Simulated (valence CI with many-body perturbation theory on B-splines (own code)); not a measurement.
The numbers below are computed, except where a source is named.
**Fl³²⁺: magnetic and hyperfine properties of the levels**

Method: relativistic CI+MBPT: four valence electrons over a frozen Dirac-Fock core [Xe] 4f14 5d10, radial functions for each j: 8 s, 8 p, 9 d, 9 f, 6 g, 3 h, 2 i, with the one-electron correlation potential Σ1, the two-electron term Σ2, the three-electron term Σ3, Breit, model QED; selected CI, second order for the rest (own B-spline code, finite nucleus).

The last digits are not significant, and no measured levels were compared; by estimate large intervals hold to a few tenths of a per cent, small ones and those within an open d or f shell to about a per cent. Core correlation moves these levels by up to 15000 cm⁻¹, and in measured spectra 5 to 20 % of such shifts remained as error; rates that hang on mixing are uncertain with them. The start configuration was taken from a lighter ion of the sequence.

A/g_I is the dipole constant over the nuclear g factor μ/I (μ in nuclear magnetons, uniformly magnetised nucleus), B/Q the quadrupole constant per barn. Both hold the static response of the core; the bare values leave it out. Large factors of s and p1/2 electrons are usually good to 5 to 10 %; those of open d and f shells near neutrality can be off by tens of per cent, and small factors of p3/2, d and f electrons come from cancelling terms and can be off by a factor of two or in sign, in half-filled shells by more. B is blank for J = 1/2, where it vanishes, and for nearly pure S terms. Energies count from the lowest level. Levels with J = 0 are left out.

Levels are named by their leading jj configuration (3d3/2^4 stands for four electrons in 3d with j = 3/2), which in mixed levels can hold well under half, so a name can repeat and another be missing. Letters in brackets count levels of one name in rising energy.

| Level | E (cm⁻¹) | g | A/g_I (MHz) | A/g_I bare | B/Q (MHz/b) | B/Q bare |
| --- | --- | --- | --- | --- | --- | --- |
| (5f5/2^4) J=4 | 0.0 | 0.770 | 7800 | 6640 | -6230 | -4710 |
| (5f5/2^4) J=2 | 21022 | 0.855 | 6620 | 6730 | 5420 | 4200 |
| (5f5/2^3 5f7/2) J=5 [a] | 63696 | 0.943 | 4990 | 5190 | -4350 | -3360 |
| (5f5/2^3 5f7/2) J=4 [a] | 76598 | 0.957 | 4740 | 5510 | -6160 | -4500 |
| (5f5/2^3 5f7/2) J=1 [a] | 80292 | 0.253 | 16400 | 12400 | 1290 | 916 |
| (5f5/2^3 5f7/2) J=6 [a] | 83935 | 0.973 | 4500 | 5160 | -186 | -319 |
| (5f5/2^3 5f7/2) J=3 [a] | 87460 | 0.963 | 4730 | 5550 | -5540 | -4040 |
| (5f5/2^3 5f7/2) J=2 [a] | 88316 | 0.774 | 7830 | 7050 | -2880 | -1980 |
| (5f5/2^3 5f7/2) J=7 | 88363 | 0.988 | 4230 | 5110 | 4530 | 3010 |
| (5f5/2^3 5f7/2) J=3 [b] | 90694 | 1.064 | 3150 | 4290 | 6480 | 4810 |
| (5f5/2^3 5f7/2) J=8 | 91372 | 0.999 | 4070 | 5090 | 9460 | 6410 |
| (5f5/2^3 5f7/2) J=2 [b] | 97096 | 1.324 | -1170 | 2360 | -2250 | -2050 |
| (5f5/2^3 6s) J=4 | 104840 | 0.680 | -232000 | -221000 | 1050 | 880 |
| (5f5/2^3 5f7/2) J=5 [b] | 105760 | 1.058 | 3080 | 4430 | 1380 | 433 |
| (5f5/2^3 5f7/2) J=4 [b] | 117150 | 1.122 | 2060 | 3860 | 9420 | 6620 |
| (5f5/2^3 6s) J=5 | 117870 | 0.950 | 229000 | 218000 | 733 | 622 |
| (5f5/2^3 5f7/2) J=1 [b] | 125800 | 1.496 | -3900 | -497 | 2440 | 1710 |
| (5f5/2^3 5f7/2) J=4 [c] | 134780 | 1.101 | 2380 | 4080 | 1460 | 800 |
| (5f5/2^3 6s) J=1 | 135960 | 0.420 | -587000 | -560000 | -157 | -137 |
| (5f5/2^3 5f7/2) J=6 [b] | 138580 | 1.050 | 3250 | 4530 | 6830 | 4620 |
| (5f5/2^3 6s) J=2 [a] | 141360 | 1.157 | 563000 | 538000 | 941 | 678 |
| (5f5/2^2 5f7/2^2) J=6 [a] | 141510 | 1.017 | 3810 | 4560 | 386 | 116 |
| (5f5/2^3 5f7/2) J=5 [c] | 145840 | 1.133 | 1900 | 4120 | 13700 | 9830 |
| (5f5/2^3 5f7/2) J=2 [c] | 146450 | 1.284 | -542 | 2010 | 6190 | 4480 |
| (5f5/2^3 5f7/2) J=3 [c] | 146720 | 1.162 | 1370 | 3370 | 1180 | 608 |
| (5f5/2^2 5f7/2^2) J=7 [a] | 151760 | 1.050 | 3250 | 4370 | 1040 | 508 |
| (5f5/2^3 6s) J=2 [b] | 153360 | 0.567 | -370000 | -353000 | -1050 | -807 |
| (5f5/2^2 5f7/2^2) J=8 [a] | 157520 | 1.066 | 2990 | 4360 | 4900 | 3080 |
| (5f5/2^2 5f7/2^2) J=4 [a] | 158250 | 1.003 | 4020 | 5020 | -6060 | -4270 |
| (5f5/2^2 5f7/2^2) J=5 [a] | 160570 | 1.072 | 2930 | 3960 | -1480 | -1350 |
| (5f5/2^3 6s) J=3 | 161310 | 1.045 | 379000 | 362000 | 763 | 607 |
| (5f5/2^2 5f7/2^2) J=2 [a] | 161490 | 0.973 | 4560 | 5120 | 1730 | 1080 |
| (5f5/2^2 5f7/2^2) J=3 [a] | 163130 | 0.958 | 4810 | 5210 | -4640 | -3380 |
| (5f5/2^2 5f7/2^2) J=1 | 167420 | 1.015 | 3670 | 4860 | -773 | -645 |
| (5f5/2^2 5f7/2^2) J=2 [b] | 169150 | 1.294 | -681 | 1810 | 271 | 178 |
| (5f5/2^2 5f7/2^2) J=9 | 172410 | 1.035 | 3500 | 4560 | 13600 | 9720 |
| (5f5/2^2 5f7/2^2) J=4 [b] | 173220 | 1.202 | 816 | 2720 | 2110 | 1180 |
| (5f5/2^2 5f7/2^2) J=8 [b] | 174130 | 1.013 | 3850 | 4720 | 7070 | 5270 |

The run behind this took 7.2 min (wall time) on one thread of Arm Neoverse V1. The host was shared with other jobs.
